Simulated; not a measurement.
Species: Zn2+. Configuration: [Ar] 3d10 (the NIST ground configuration). Calculated with a radial shooting solver on a logarithmic mesh with Libxc functionals: scalar-relativistic Kohn-Sham, LDA (Slater exchange, Perdew-Wang correlation), spin-polarised, spherical densities, finite nucleus; Fermi nuclear charge, rms radius 3.9283 fm.

Local quantities along the radius. ELF = 1/(1 + alpha^2) is the electron localisation function; alpha = (tau - tau_W)/tau_unif compares the Pauli kinetic energy density with that of the uniform gas (summed over spins); -r V(r) is the screened charge that the Kohn-Sham potential of spin up presents (atomic units); r v_xc is r times the local exchange-correlation potential of spin up (hartree bohr). tau is taken from the large components.

r (bohr)	ELF	alpha	-r V(r)	r v_xc
0.003472	1.000	0.01884	29.59	-0.08826
0.004413	1.000	0.02005	29.48	-0.1097
0.00561	1.000	0.02189	29.34	-0.1356
0.007132	0.999	0.02464	29.16	-0.1667
0.00914	0.999	0.02897	28.92	-0.2044
0.01162	0.999	0.03552	28.63	-0.2465
0.01477	0.998	0.04613	28.27	-0.2933
0.01878	0.996	0.06437	27.82	-0.3434
0.02387	0.990	0.09805	27.26	-0.3940
0.03059	0.972	0.1688	26.57	-0.4424
0.03889	0.908	0.3185	25.77	-0.4811
0.04943	0.706	0.6446	24.82	-0.5097
0.06284	0.406	1.211	23.70	-0.5342
0.08053	0.288	1.574	22.38	-0.5756
0.1024	0.420	1.175	20.92	-0.6501
0.1301	0.674	0.6959	19.30	-0.7468
0.1654	0.799	0.5010	17.52	-0.8279
0.2103	0.753	0.5720	15.64	-0.8584
0.2695	0.426	1.161	13.60	-0.8357
0.3426	0.214	1.919	11.57	-0.8348
0.4356	0.422	1.170	9.543	-0.9352
0.5537	0.710	0.6384	7.582	-1.064
0.7096	0.769	0.5481	5.798	-1.121
0.902	0.683	0.6806	4.483	-1.075
1.147	0.467	1.068	3.601	-0.9565
1.458	0.223	1.868	3.060	-0.8062
1.853	0.083	3.333	2.733	-0.6512
2.375	0.023	6.515	2.511	-0.4921
3.019	0.004	15.39	2.344	-0.3408

On this mesh the ELF has minima near r = 0.081, 0.34 bohr, which separate the shells, and maxima near 0.19 (0.80), 0.71 (0.77).

Cost: the calculation behind this took 0.18 s of wall time on one thread of Arm Neoverse N1. The host was shared with other jobs, which can slow a run.
